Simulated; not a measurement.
Ac I, 89 electrons, occupied as [Rn] 6d1 7s2. All-electron calculation, scalar-relativistic Kohn-Sham, BLYP, spin-polarised, spherical densities, point nucleus; open shells are filled with parallel spins first (spin-orbit coupling, left out, can overturn this in heavy ions). Program: a radial shooting solver on a logarithmic mesh with Libxc functionals.

Normalised radial functions P(r) = r R(r), r in bohr:

```
   r/bohr * 7s up (the largest magnitude, 0.55, reaches the edge; | marks zero)
0.0009338                             |*
 0.001105                             |*
 0.001307                             |*
 0.001546                             |*
 0.001814                             |*
 0.002146                             | *
 0.002538                             | *
 0.003003                             | *
 0.003552                             | *
 0.004202                             | *
 0.004971                             | *
  0.00588                             | *
 0.006956                             | *
 0.008228                             | *
 0.009733                             | *
  0.01151                             |*
  0.01351                             |*
  0.01598                             *
  0.01891                            *|
  0.02237                            *|
  0.02646                           * |
   0.0313                          *  |
  0.03702                          *  |
   0.0438                          *  |
  0.05181                           * |
  0.06129                            *|
   0.0725                             |*
  0.08576                             |  *
   0.1014                             |   *
    0.119                             |   *
   0.1408                             |  *
   0.1666                             *
   0.1971                          *  |
   0.2331                        *    |
   0.2758                       *     |
   0.3262                         *   |
   0.3859                             |*
   0.4565                             |     *
     0.54                             |       *
   0.6388                             |       *
   0.7556                             |  *
   0.8939                         *   |
    1.049                   *         |
    1.241                *            |
    1.468                 *           |
    1.736                        *    |
    2.054                             |    *
     2.43                             |              *
    2.874                             |                      *
      3.4                             |                          *
    4.022                             |                          *
    4.758                             |                       *
    5.628                             |                 *
    6.658                             |           *
    7.813                             |       *
    9.242                             |   *
    10.93                             | *
    12.93                             |*
     15.3                             *
     18.1                             *
    21.41                             *
```

7s up: eigenvalue -3.899 eV, 6 radial nodes at r = 0.0163, 0.0665, 0.171, 0.377, 0.812, 1.90 bohr, <r> = 4.31 bohr, 90 % of the charge inside 6.30 bohr.

The run behind this took 0.34 s of wall time on one thread (processor not recorded).
